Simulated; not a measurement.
BeMeEt (C3H8Be). Charge 0, multiplicity 1. Geometry PBE-D4/def2-SVP, basis def2-TZVP.

Cartesian coordinates in Å:
```
Be -0.165 0.775 -0.105
C -1.073 1.890 -0.977
H -2.168 1.739 -0.846
H -0.878 1.830 -2.071
H -0.865 2.942 -0.679
C 0.747 -0.346 0.771
C 0.550 -1.837 0.420
H 0.542 -0.191 1.858
H 1.826 -0.080 0.663
H 1.184 -2.509 1.038
H -0.500 -2.164 0.570
H 0.800 -2.050 -0.641
```

```
run  HOMO (eV)  LUMO (eV)
  A      -7.15      -0.26
  B     -10.37       1.46
  C      -6.48      -0.10
  D      -6.15      -0.55
  E      -7.56       0.06
  F     -10.00       1.39
```

LC-ωPBE has ω = 0.4 bohr⁻¹. HSE06 is defined as in plane-wave codes, on full-range PBE exchange.

**Question.** The runs used BLYP, HSE06, LC-ωPBE, PBE0, r2SCAN, ωB97X-V. Estimate which is which.

**Answer.** A HSE06 (range-separated); B LC-ωPBE (range-separated); C r2SCAN (0 % exact exchange); D BLYP (0 % exact exchange); E PBE0 (25 % exact exchange); F ωB97X-V (range-separated). Exact exchange lowers occupied and raises empty levels; among semilocal functionals meta-GGAs tend to open the gap a little, and such runs are hard to tell apart. The gap grows from 5.60 eV (BLYP) to 11.83 eV (LC-ωPBE).

Timing: 6 timed runs behind this (inputs of 12 atoms) needed 1.1 to 3.6 s of wall time each (median 1.3 s), on 4 threads of Arm Neoverse V2. For example: LC-wPBE/def2-TZVP single point, 1.1 s; wB97X-V/def2-TZVP single point, 3.6 s. This isn't a like-for-like benchmark. The hosts were shared, and the program was a development build.
